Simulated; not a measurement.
Results of a calculation; reference values are marked as such.
Fl, 114 electrons, occupied as [Rn] 5f14 6d10 7s2 7p2 (a chosen configuration; the ground configuration is not known).

Code: a radial shooting solver on a logarithmic mesh with Libxc functionals. Model: scalar-relativistic Kohn-Sham, LDA (Slater exchange, Perdew-Wang correlation), spin-unpolarised, spherical densities, finite nucleus; Fermi nuclear charge, rms radius 6.1 fm (estimated from 0.836 A^(1/3) + 0.57 fm); hard spherical wall at 2 bohr.

Energy parts (eV):
| part | energy |
|---|---|
| total | -1338273.76 |
| kinetic | 1803336.34 |
| electron-nucleus | -3605583.67 |
| Hartree | 482740.77 |
| exchange-correlation | -18767.20 |

Orbitals (lengths in bohr, moments of r in powers of bohr; r(max) is where P^2 peaks):
orbital  occ.  eigenvalue (eV)    r(max)  <1/r>
1s          2        -201584.0  0.005014  196.1
2s          2        -41336.74   0.03310  46.28
2p          6        -30632.10   0.03108  32.16
3s          2        -11063.61   0.09622  16.39
3p          6        -8216.108    0.1055  12.60
3d         10        -6549.297   0.08759  11.29
4s          2        -3126.963    0.2135  7.152
4p          6        -2206.807    0.2408  5.734
4d         10        -1573.913    0.2438  5.116
4f         14        -994.6362    0.2049  4.750
5s          2        -766.8230    0.4245  3.394
5p          6        -459.5322    0.4897  2.741
5d         10        -228.7963    0.5391  2.332
5f         14         -20.5513    0.5953  1.875
6s          2         -91.2176    0.8466  1.518
6p          6          -9.7835     1.039  1.206
6d         10          58.9309     1.238  1.058
6f          0         133.6278     1.404  1.059
7s          2          97.6783     1.475  1.112
7p          2         165.5897     1.564  1.169
7d          0         242.5376     1.621  1.225

The highest occupied level is 7p at 165.59 eV. The configuration is held as typed, so some empty levels lie below it. The electron density at the nucleus is 4.864e+07 e/bohr^3 (large components only). The density falls to 0.001 e/bohr^3 at r = 1.98 bohr. Summed over all electrons, <r^2> = 48.36 bohr^2, which gives a Langevin (diamagnetic) susceptibility term of -38.3 x 10^-6 cm^3/mol. The pressure on the wall is 38200 GPa.

Timing: the run behind this took 0.19 s on one thread (processor not recorded).
